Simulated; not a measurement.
Reactions of CH6FGaSn, SMILES `F[CH2][GaH][SnH3]`.

Isolated molecules relaxed with PBE0-D4/def2-TZVP; ΔE leaves out vibrations. CCSD(T)/CBS adds triple-zeta CCSD(T) − MP2 to the extrapolated MP2 energy (def2 sets, frozen cores). Double bonds are as drawn, so ΔE can hold a change between cis and trans. Functionals use def2-TZVPP. B3LYP here is the variant with VWN-RPA as its local correlation; programs differ in this. Elements past krypton have def2 core potentials. For Ga, Sn outer-core shells are correlated without core-valence functions, which leaves a few kJ/mol of doubt a bond. Scalar relativity is left out up to krypton. One conformer a species, not always the lowest.

| reaction | CCSD(T)/CBS(def2) (eV) |
| --- | --- |
| `F[CH2][GaH][SnH3]` + `[OH][SnH3]` → `FC[O][SnH3]` + `[GaH2][SnH3]` | ? |
| `F[CH2][GaH][SnH3]` + `C=[C](N)[AlH2]` → `[NH2][GaH][CH2]F` + `C=[C]([AlH2])[SnH3]` | -0.35 |
| `F[CH2][GaH][SnH3]` + `C/C=[CH]/[AlH2]` → `[AlH2]/[CH]=[CH]/[SnH3]` + `[CH3][GaH][CH2]F` | 0.59 |
| `F[CH2][GaH][SnH3]` + `O[Si]1(S)CO1` → `O[Si]1([SnH3])CO1` + `F[CH2][GaH][SH]` | -0.03 |
| `F[CH2][GaH][SnH3]` + `CC(=O)[SiH3]` → `[CH3][GaH][CH2]F` + `O=[C]([SiH3])[SnH3]` | 0.79 |

**Question.** Fill in the missing values. (Estimate.)

**Answer.** The program gave: `F[CH2][GaH][SnH3]` + `[OH][SnH3]` → `FC[O][SnH3]` + `[GaH2][SnH3]`: +0.17 eV.

Largest T1 diagnostic: 0.016, for `O=[C]([SiH3])[SnH3]`.

Wall-clock times of runs on species here (6 to 11 atoms): PBE0-D4/def2-TZVPP single point (15 runs), 0.8 to 7 s each; PBE0-D4/def2-TZVP vibrational analysis (8 runs), 21 s to 5.2 min each. They ran on 2 to 4 threads of various AMD EPYC, Arm Neoverse and Intel Xeon processors (where recorded). Some hosts were shared with other jobs. The program was a development build.
